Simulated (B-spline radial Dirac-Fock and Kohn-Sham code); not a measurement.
Calculated with an atomic code on a B-spline grid, using ΔSCF Dirac-Fock with Breit, self-energy and vacuum polarisation, finite nucleus, configuration average. Free atoms and ions in their tabulated ground configurations, energies from the vacuum level.

Q: Order these levels by binding energy, lowest first.
A. Ra 3s
B. Fr⁴⁺ 3p1/2
C. Sg 3d5/2
D. Ba³⁺ 2s
E. Pt 3p1/2
F. I⁶⁺ 2p1/2

A: E (3039.3 eV), B (4371.9 eV), A (4837.3 eV), F (4941.5 eV), C (5299.9 eV), D (6031.3 eV).
